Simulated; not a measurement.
Excited configurations of Fr XXVII: one electron is placed in a higher orbital outside [Kr] 4d10 4f14. The ground configuration is [Kr] 4d10 4f14 5s1. Calculated with a radial shooting solver on a logarithmic mesh with Libxc functionals: Dirac Kohn-Sham, LDA (Slater exchange, Perdew-Wang correlation), spin-unpolarised, spherical densities, finite nucleus; open shells fill j = l - 1/2 first; Fermi nuclear charge, rms radius 5.6951 fm. Excitation = E - E(ground); binding = E(ion) - E, where the ion is the core of charge +27; n* = 27/sqrt(2 binding) in atomic units. These energies are relativistic, and a one-electron ion of charge +27 with no core already has n* below n in this formula (Dirac formula, point nucleus: 5d3/2 4.993, 5f5/2 4.996, 6s1/2 5.983, 6p1/2 5.983, 6f5/2 5.996, 7d3/2 6.992). The quantum defect is therefore taken as that value minus n*, so that it holds no relativistic shift of the bare ion.

\begin{tabular}{lrrrr}
outer orbital & excitation (eV) & binding (eV) & n* & quantum defect \\ \hline
5d3/2 & 199.91 & 633.12 & 3.958 & 1.035 \\
5f5/2 & 320.38 & 512.65 & 4.399 & 0.598 \\
6s1/2 & 338.82 & 494.21 & 4.480 & 1.503 \\
6p1/2 & 366.35 & 466.68 & 4.610 & 1.373 \\
6f5/2 & 494.08 & 338.94 & 5.410 & 0.586 \\
7d3/2 & 557.61 & 275.42 & 6.001 & 0.991 \\
\end{tabular}

The Delta-SCF ionisation energy is 833.03 eV (NIST Atomic Spectra Database: 850 eV, theoretical). Self-interaction in the functional shifts the binding energies and quantum defects, so they are the method's values and not measured ones. Spin polarisation and multiplet splitting are left out, so open shells lie too high by an amount that depends on their filling.

Beside tabulated values, note that spin-unpolarised runs miss the spin-polarisation part of the exchange energy of open shells.

Time and hardware: 8 timed runs behind this needed 0.11 to 0.12 s of wall time each (median 0.12 s), on one thread (processor not recorded).
